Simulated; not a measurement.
The mean radii <r> (bohr) of the occupied orbitals of an atom or ion are listed with their occupations. Method: scalar-relativistic Kohn-Sham, LDA (Slater exchange, VWN5 correlation), spin-polarised, spherical densities, finite nucleus; Fermi nuclear charge, rms radius of each element as measured or else 0.836 A^(1/3) + 0.57 fm; computed with a radial shooting solver on a logarithmic mesh with Libxc functionals.

orbital  occ.      <r>
1s          2  0.01296

Name the element and its charge. Open shells, if any, are filled with parallel spins first.

Answer. Z = 95, americium, charge +93: Am93+ in [He]. The 1s radius gives Z: for a bare nucleus <r> = (2 gamma + 1)/(2Z) with gamma = sqrt(1 - (Z/c)^2), 0.01285 bohr for Z = 95, and screening makes it slightly larger (0.01296 here). The occupations add up to 2, and the charge is Z minus that.

The calculation behind this took 0.04 s on one thread (processor not recorded).
